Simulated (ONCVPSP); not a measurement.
Before and after: ONCV potential for Rn

ONCVPSP 4.0.1 input, shortened (lines: element, Z, core and valence counts, functional; n l f; lmax; l rc ep ncon nbas qcut; lloc lpopt rc5 dvloc0; l nproj debl; icmod fcfact rcfact), LDA (Perdew-Zunger), scalar-relativistic:

```
  Rn 86.00   13    2        3      upf
    1    0    2.00
    2    0    2.00
    2    1    6.00
    3    0    2.00
    3    1    6.00
    3    2   10.00
    4    0    2.00
    4    1    6.00
    4    2   10.00
    4    3   14.00
    5    0    2.00
    5    1    6.00
    5    2   10.00
    6    0    2.00
    6    1    4.00
    1
    0    1.50    0.00    4    9    3.40
    1    1.60    0.00    3    6    4.20
    4    5    1.20    2.00
    0    1    0.50
    1    2    2.40
    0    0.00    0.00
```

Change: s: nproj 2. In the s channel the program set the typed energies aside and used -1.502, 0.250 Ha.

Cutoffs: the cutoffs (Ha) at which the residual kinetic energy of the hardest occupied pseudo-wave falls to 1 and 0.1 mHa per electron; they do not see the model core or the augmentation charge, which bear on the density cutoff. Errors are all-electron minus pseudo energies relative to the spin-unpolarised reference configuration.

How do hardness, ghosts and transferability respond?

The potential gets neither clearly harder nor softer (41 Ha and 84 Ha → 41 Ha and 84 Ha); both files keep a bound ghost (s); of the 4 tests that both files solve, the error grows in 1 and shrinks in 0 by more than 15 % and 0.3 meV (median size 27.6 → 27.2 meV); the range in which the s phases agree widens (upper end 0.4 → at the end of the scan).

| quantity | base | changed |
| --- | --- | --- |
| cutoff, loose | 41 Ha | 41 Ha |
| cutoff, tight | 84 Ha | 84 Ha |
| bound ghosts | s | s |
| GHOST(+) flags under 300 eV | p at 11.5 eV | p at 11.5 eV |
| error for 6s2 6p6, meV [ΔE -32.56 eV] | +45 | +43 |
| error for 6s2 6p5, meV [ΔE -20.62 eV] | +22 | +21 |
| error for 6s2 6p3, meV [ΔE 29.99 eV] | -7.8 | -9.0 |
| error for 6s1 6p6, meV [ΔE -5.53 eV] | +33 | +33 |
| s: phases at 1.53 bohr within 0.05 rad from the reference energy up to (Ha; the scan ends near 5) | 0.4 | to the end of the scan |
| p: phases at 1.62 bohr within 0.05 rad from the reference energy up to (Ha; the scan ends near 5) | 0.2 | 0.2 |

 A true bound ghost makes a file unfit for plane-wave use even where its test errors are small: the radial tests pick states by their node count and pass the ghost by.

Of two timed runs behind this, the shorter needed 2.9 s of wall time and the longer 3.3 s, on one thread (processor not recorded).
